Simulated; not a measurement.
Species: Lr62+. Configuration: [Ar] 3d10 4p6 4d5 5p2 (not the ground configuration). Method: Dirac Kohn-Sham, exchange-only B88, spin-unpolarised, spherical densities, finite nucleus; open shells are shared between the two j in proportion to 2j + 1; Fermi nuclear charge, rms radius 5.95 fm (estimated from 0.836 A^(1/3) + 0.57 fm); computed with a radial shooting solver on a logarithmic mesh with Libxc functionals.

Normalised radial functions P(r) = r R(r) (large component), r in bohr:

r,4p1/2
0.001967,0.2025
0.002541,0.2533
0.003256,0.3159
0.004207,0.3973
0.00539,0.4954
0.006963,0.6173
0.008995,0.7568
0.01153,0.8969
0.01489,1.0197
0.01908,1.0725
0.02465,0.9904
0.03184,0.6926
0.0408,0.1581
0.0527,-0.5831
0.06808,-1.2688
0.08724,-1.4860
0.1127,-0.8879
0.1444,0.4275
0.1865,1.8468
0.241,2.3956
0.3088,1.8480
0.3989,0.8637
0.5152,0.2291
0.6603,0.0328
0.8529,0.0019
1.093,0.0000
1.412,0.0000

4p1/2: eigenvalue -5129.1 eV, 2 radial nodes at r = 0.0433, 0.134 bohr, <r> = 0.241 bohr, 90 % of the charge inside 0.347 bohr.

Run time: the calculation behind this took 0.14 s of wall time on one thread of Arm Neoverse N1. The host was shared with other jobs, which can slow a run.
